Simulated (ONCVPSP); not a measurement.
# Pseudopotential generation for neptunium: ONCV, PBE, fully relativistic.

```json
{
 "Element": "neptunium (Np)",
 "Generator": "ONCVPSP 4.0.1",
 "Type": "optimised norm-conserving Vanderbilt (ONCV)",
 "Functional": "PBE",
 "Relativity": "fully relativistic",
 "Frozen core": "[Xe] 4f14 5d10",
 "Valence charge": "15",
 "Reference configuration": "5f4 6s2 6p6 6d1 7s2",
 "Partial waves": "6s+7s: rc 2.55 bohr, ncon 3, nbas 6, qcut 3.8 1/bohr, 2 projectors; 6p: rc 2.40 bohr, ncon 4, nbas 7, qcut 5.7 1/bohr, 1 projector; 6d: rc 3.90 bohr, ncon 4, nbas 7, qcut 3.4 1/bohr, 3 projectors, debl 1.7 Ha; 5f: rc 1.30 bohr, ncon 4, nbas 7, qcut 8.1 1/bohr, local",
 "Local potential": "the f channel",
 "Core correction": "Teter function, fcfact 5.5, rcfact 1.55"
}
```

Open shells are filled in proportion to 2j + 1.

All-electron outer shells of the reference configuration (PBE, scalar-relativistic, ld1.x):

| shell | level (eV) | outermost node (bohr) | outermost maximum (bohr) |
| --- | --- | --- | --- |
| 5d | -104.66 | 0.42 | 0.78 |
| 6s | -49.96 | 0.76 | 1.32 |
| 6p | -23.99 | 0.87 | 1.58 |
| 7s | -4.30 | 1.71 | 3.42 |
| 5f | -4.27 | 0.43 | 1.02 |
| 6d | -2.26 | 1.05 | 2.35 |

(1) Is a potential produced?

Results:

(1) No. ONCVPSP 4.0.1 stopped with "oncvpsp_r: lschvkbb convergence ERROR, n= 4 l= 3": the bound-state solver with the separable projectors failed.

Run time: the ONCVPSP run behind this lasted 3.6 s of wall time on one thread (processor not recorded).
